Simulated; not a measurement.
Reactions of AlClH5NSi, SMILES `[AlH2][NH][SiH2]Cl`.

Gas-phase electronic energies from the program, PBE0-D4/def2-TZVP geometries. CCSD(T)/CBS is the MP2 limit (def2-TZVPP, def2-QZVPP) plus CCSD(T) − MP2 in def2-TZVPP, frozen cores. This one scheme is used for every species. Double bonds are as drawn, so ΔE can hold a change between cis and trans. For Br outer-core shells are correlated without core-valence functions, which leaves a few kJ/mol of doubt a bond. Scalar relativity is left out up to krypton. One conformer a species, not always the lowest.

Order these by ΔE at CCSD(T)/CBS, lowest first. (Best estimate.)
A. `[AlH2][NH][SiH2]Cl` + `NCC1CO1` → `NC[SiH2][NH][AlH2]` + `ClC1CO1`
B. `[AlH2][NH][SiH2]Cl` + H₂O → `O[SiH2][NH][AlH2]` + HCl
C. `[AlH2][NH][SiH2]Cl` + `BN` → `BN[SiH2]Cl` + `[NH2][AlH2]`
D. `[AlH2][NH][SiH2]Cl` + `O[SiH2]F` → `F[SiH2]O[SiH2]Cl` + `[NH2][AlH2]`
E. `[AlH2][NH][SiH2]Cl` → `[SiH3][NH][AlH][Cl]`
F. `[AlH2][NH][SiH2]Cl` + `N=C(O)Br` → `Cl[SiH2]Br` + `N=C(O)[NH][AlH2]`
G. `[AlH2][NH][SiH2]Cl` → `[NH2][AlH2]` + `[SiH]Cl`
H. `[AlH2][NH][SiH2]Cl` + `C/C=C(\N)Cl` → `N/C(Cl)=[CH]/[AlH2]` + `CN[SiH2]Cl`

F (-89.2 kJ/mol), E (-56.7 kJ/mol), D (-47.5 kJ/mol), B (+8.1 kJ/mol), C (+19.8 kJ/mol), H (+123.0 kJ/mol), A (+158.0 kJ/mol), G (+267.0 kJ/mol).

Largest T1 diagnostic: 0.014, for `N=C(O)[NH][AlH2]`.

Wall-clock times of runs on species here (2 to 14 atoms): PBE0-D4/def2-TZVPP single point (20 runs), 0.2 to 5.5 s each; CCSD(T)/def2-TZVPP single point (20 runs), 0.25 s to 16 min each. They ran on 2 to 4 threads of various AMD EPYC and Arm Neoverse processors (where recorded). Some hosts were shared, and the program was a development build.
